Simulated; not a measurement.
Cost and result for the atomization energy of C2H8OSi, SMILES `OCC[SiH3]` (12 atoms, 11 bonds).

```xyz
12

O     0.1975    0.2191    2.3168
C    -0.2725   -0.2559    1.0691
C     0.4773    0.4629   -0.0275
Si   -0.0294   -0.0453   -1.7615
H    -0.2769   -0.2368    3.0162
H    -1.3519   -0.0731    0.9675
H    -0.1134   -1.3404    0.9832
H     1.5514    0.2838    0.0894
H     0.3264    1.5426    0.0775
H    -1.4733    0.2347   -1.9927
H     0.7667    0.7097   -2.7647
H     0.1981   -1.5014   -1.9731
```

Charge 0, multiplicity 1. Geometry: relaxed with PBE0-D4/def2-TZVP. It is one conformer, not always the lowest. Program: an electronic-structure code. All runs use 4 threads of an Arm Neoverse V2 on a shared host. Times are those of one run each, without the atoms' runs, and a repeat can differ threefold. Electronic energies, without spin–orbit coupling; frozen cores. CCSD(T)/CBS adds CCSD(T) − MP2 in def2-TZVPP to the MP2 limit, and its time is that of the two runs behind it. T1 = 0.010. B3LYP takes the VWN-RPA correlation (the form of Gaussian; ORCA's B3LYP/G). HSE06 is the plane-wave form, built on full-range PBE exchange.

CCSD(T)/CBS is a level of theory with its own doubt, some kJ/mol a heavy atom from the limit and from the frozen cores, so smaller differences don't rank the functionals.

```tsv
level	functions	wall time	atomization (kcal/mol)	difference from CCSD(T)/CBS	per bond
LDA (SPW92)/def2-TZVPP	247	0.9 s	1151.6	131.7	12.0
BLYP-D4/def2-TZVPP	247	1.5 s	1011.8	-8.1	-0.7
BHLYP-D4/def2-TZVPP	247	2 s	994.4	-25.5	-2.3
HSE06-D4/def2-TZVPP	247	2.2 s	1016.0	-3.9	-0.4
CCSD(T)/def2-SVP	100	2.6 s	966.1	-53.8	-4.9
B3LYP-D4/def2-TZVPP (with forces)	247	3.5 s	1017.5	-2.4	-0.2
r2SCANh-D4/def2-TZVPP	247	3.5 s	1013.5	-6.4	-0.6
r2SCAN-D4/def2-TZVPP (with forces)	247	3.5 s	1018.0	-1.9	-0.2
PBE-QIDH/def2-TZVPP	247	3.6 s	1009.9	-10.0	-0.9
B97M-V/def2-TZVPP	247	7 s	1018.3	-1.6	-0.1
MP2/def2-QZVPP	481	20 s	1016.3	-3.6	-0.3
CCSD(T)/def2-TZVPP	247	87 s	995.5	-24.4	-2.2
CCSD(T)/CBS(def2)	–	110 s	1019.9	0.0	0.0
```

From r2SCAN to r2SCAN0 (25 % exact exchange), in def2-TZVPP and without D4, the atomization energy moves by −11.2 kcal/mol: exact exchange takes away binding that semilocal exchange gives to molecules. Leaving LDA and LC-ωPBE aside and taking each functional with its dispersion term where it has one, the values, not all of them listed here, spread over 33.1 kcal/mol, from BHLYP-D4 to PBE-D4. LDA lies +128.8 kcal/mol from PBE without D4, its usual overbinding. The D4 term adds +7.5 kcal/mol with B3LYP and +3.9 kcal/mol with PBE0; it sums over pairs of atoms, weighted by their polarisabilities, and B3LYP, whose exchange is more repulsive, gets the larger term.
